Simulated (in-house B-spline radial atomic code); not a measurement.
Spin-orbit splittings of orbital energies (j = l + 1/2 less j = l - 1/2) and ratios of mean radii (lower j over upper j) along the 65-electron series, configuration [Kr] 4d10 4f14 5s2 5p3. Computed with an all-electron radial atomic-structure program (B-spline basis): Dirac-Hartree-Fock, average of the configuration, finite nuclei.

For ions that NIST doesn't list, the configuration is carried over from the isoelectronic series.

```csv
ion,Z,splitting of 4f (eV),radius ratio of 4f,splitting of 4p (eV),radius ratio of 4p,splitting of 4d (eV),radius ratio of 4d
Db40+,105,26.414,0.98244,523.58,0.87039,91.778,0.96431
Sg41+,106,?,?,?,?,?,?
Bh42+,107,29.502,0.98181,587.66,0.86419,101.48,0.96308
Hs43+,108,31.141,0.98149,622.38,0.86096,106.61,0.96245
Mt44+,109,32.845,0.98117,658.98,0.85764,111.94,0.96181
Ds45+,110,34.616,0.98084,697.61,0.85423,117.48,0.96116
Rg46+,111,36.456,0.9805,738.42,0.85072,123.22,0.96051
Cn47+,112,38.365,0.98017,781.48,0.84711,129.17,0.95984
Fl49+,114,?,?,?,?,?,?
Mc50+,115,44.532,0.97912,925.8,0.83563,148.35,0.95779
Lv51+,116,?,?,?,?,?,?
Ts52+,117,49.024,0.97841,1036.22,0.8274,162.3,0.95638
Og53+,118,51.389,0.97804,1096.26,0.82309,169.64,0.95567
```

(1) Fill in the row of Sg41+.

(2) Fill in the row of Fl49+.

(3) Fill in the row of Lv51+.

(4) With what power of Z does the column «splitting of 4f (eV)» change over this range?

## Answers

(1) splitting of 4f (eV): 27.927; radius ratio of 4f: 0.98213; splitting of 4p (eV): 554.76; radius ratio of 4p: 0.86733; splitting of 4d (eV): 96.535; radius ratio of 4d: 0.9637.

(2) splitting of 4f (eV): 42.402; radius ratio of 4f: 0.97948; splitting of 4p (eV): 875.01; radius ratio of 4p: 0.83957; splitting of 4d (eV): 141.73; radius ratio of 4d: 0.95848.

(3) splitting of 4f (eV): 46.739; radius ratio of 4f: 0.97877; splitting of 4p (eV): 979.46; radius ratio of 4p: 0.83158; splitting of 4d (eV): 155.21; radius ratio of 4d: 0.95709.

(4) A fit of the logarithm of its size against log Z from Z = 105 to 118 has slope 5.70. An unscreened hydrogenic electron would give 4 at low Z; screening makes the apparent power larger near the neutral end, and relativity raises it again at high Z.

Timing: 13 timed runs behind this took 0.67 to 1.7 s of wall time each (median 1.1 s), on one thread (processor not recorded).
